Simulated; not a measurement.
Total energies of C2H9BO4.

Cartesian coordinates in Å:
```
C -1.561 0.925 0.089
O -0.562 0.484 -0.787
C 0.400 1.471 -1.036
B 0.740 -1.583 0.571
O 1.729 -1.640 -0.372
O -0.379 -2.358 0.451
O 0.913 -0.809 1.688
H -1.135 1.257 1.047
H -2.133 1.759 -0.341
H -2.232 0.085 0.270
H 1.128 1.050 -1.729
H 0.912 1.770 -0.111
H -0.050 2.365 -1.491
H 2.469 -1.074 -0.146
H -0.404 -2.821 -0.390
H 0.167 -0.881 2.287
```

The species carries charge 0 and has multiplicity 1. The bonds changed during the relaxation, so this is another structure than the one it started from. The geometry is a stationary point of PBE0-D4/def2-TZVP. It is one conformer, not always the lowest. Basis def2-TZVPP, the Gaussian-basis code of the program.

RPA on PBE orbitals: Hartree–Fock energy of these orbitals -405.36912 Eh, correlation -2.23168 Eh (frozen core).

```json
{"functional": "LDA (SPW92)", "energy without D4 (Eh)": "-404.50214", "D4 term (kJ/mol)": "–"}
{"functional": "PBE", "energy without D4 (Eh)": "-407.22174", "D4 term (kJ/mol)": "-27.9"}
{"functional": "revPBE", "energy without D4 (Eh)": "-407.55776", "D4 term (kJ/mol)": "-89.5"}
{"functional": "BLYP", "energy without D4 (Eh)": "-407.58836", "D4 term (kJ/mol)": "-60.1"}
{"functional": "r2SCAN", "energy without D4 (Eh)": "-407.48545", "D4 term (kJ/mol)": "-7.9"}
{"functional": "B97M-V", "energy without D4 (Eh)": "-407.62017", "D4 term (kJ/mol)": "–"}
{"functional": "PBE0", "energy without D4 (Eh)": "-407.24267", "D4 term (kJ/mol)": "-23.9"}
{"functional": "B3LYP", "energy without D4 (Eh)": "-407.71415", "D4 term (kJ/mol)": "-43.6"}
{"functional": "r2SCANh", "energy without D4 (Eh)": "-407.46395", "D4 term (kJ/mol)": "-8.3"}
{"functional": "r2SCAN0", "energy without D4 (Eh)": "-407.43327", "D4 term (kJ/mol)": "-9.0"}
{"functional": "HSE06 (plane-wave form)", "energy without D4 (Eh)": "-407.22265", "D4 term (kJ/mol)": "-22.1"}
{"functional": "BHLYP", "energy without D4 (Eh)": "-407.49181", "D4 term (kJ/mol)": "-30.3"}
{"functional": "CAM-B3LYP", "energy without D4 (Eh)": "-407.54917", "D4 term (kJ/mol)": "-23.9"}
{"functional": "LC-ωPBE", "energy without D4 (Eh)": "-407.45943", "D4 term (kJ/mol)": "–"}
{"functional": "ωB97X-V", "energy without D4 (Eh)": "-407.56868", "D4 term (kJ/mol)": "–"}
{"functional": "ωB97M-V", "energy without D4 (Eh)": "-407.55243", "D4 term (kJ/mol)": "–"}
{"functional": "B2PLYP", "energy without D4 (Eh)": "-407.40757", "D4 term (kJ/mol)": "–"}
{"functional": "PBE-QIDH", "energy without D4 (Eh)": "-407.19348", "D4 term (kJ/mol)": "–"}
```

B3LYP takes the VWN-RPA correlation (the form of Gaussian; ORCA's B3LYP/G). HSE06 is the plane-wave form, built on full-range PBE exchange. The double hybrids freeze the cores in their second-order part.

LC-ωPBE has ω = 0.4 bohr⁻¹.

Wall times of runs on this molecule (16 atoms): LC-wPBE/def2-TZVPP single point, 2.5 s; PBE0-D4/def2-TZVPP single point, 2.8 s; B97M-V/def2-TZVPP single point, 6 s; wB97M-V/def2-TZVPP single point, 9.5 s; PBE0-D4/def2-TZVP relaxation, 35 s; PBE0-D4/def2-TZVP vibrational analysis, 3.8 min. They ran on 4 threads of Intel Xeon 6975P-C. The hosts were shared, and the program was a development build.
